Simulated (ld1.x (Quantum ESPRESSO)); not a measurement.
Cutoff test, Pb (Z = 82), TM semilocal

Pb, norm-conserving Troullier–Martins (semilocal form), made with ld1.x (Quantum ESPRESSO) 7.5 (PBEsol, scalar-relativistic). Core [Xe] 4f14, reference 5d10 6s2 6p2. Waves: 6p (bound): rc 2.80 bohr; 5d (bound): rc 1.38 bohr; 5f channel at 0.3 Ry: rc 2.30 bohr; 6s (bound): rc 1.84 bohr. Local part: the s channel. Core correction: a·sin(br)/r model core inside 1.15 bohr.

The pseudo-atom Hamiltonian at the reference potential is diagonalised in spherical Bessel functions j_l(qr) that vanish at 20 bohr, with q² up to the cutoff. All-electron valence levels (Ry): 6p -0.2584, 5d -1.5553, 6s -0.8890.

**Question.** How do the lowest levels (Ry) of each channel move with the cutoff, and are there ghosts?

**Answer.**

```csv
cutoff (Ry),p #1,d #1,d #2,f #1,f #2,s #1,Σ f·Δε (mRy)
8,-0.2547,-0.1962,0.0608,0.1039,0.2247,-0.8659,13645.4
15,-0.2581,-0.7567,0.0547,0.1039,0.2246,-0.8771,8011.3
21,-0.2583,-1.1979,0.0527,0.1039,0.2246,-0.8845,3583.4
35,-0.2584,-1.5147,0.0515,0.1039,0.2246,-0.8883,407.4
50,-0.2584,-1.5541,0.0514,0.1039,0.2246,-0.8889,12.3
70,-0.2584,-1.5547,0.0514,0.1039,0.2246,-0.8889,6.5
90,-0.2584,-1.5552,0.0514,0.1039,0.2246,-0.8890,1.1
120,-0.2584,-1.5553,0.0514,0.1039,0.2246,-0.8890,0.1
400,-0.2584,-1.5553,0.0514,0.1039,0.2246,-0.8890,0.0
```

Result: no extra level below or beside the all-electron valence levels (p, d, f, s tested); the semilocal form is local in each channel, so this says nothing of the separable form that plane-wave codes build from it; 10 mRy is reached at 55 Ry and 1 mRy at 100 Ry.

The calculation behind this needed 2.3 s on one thread (processor not recorded).
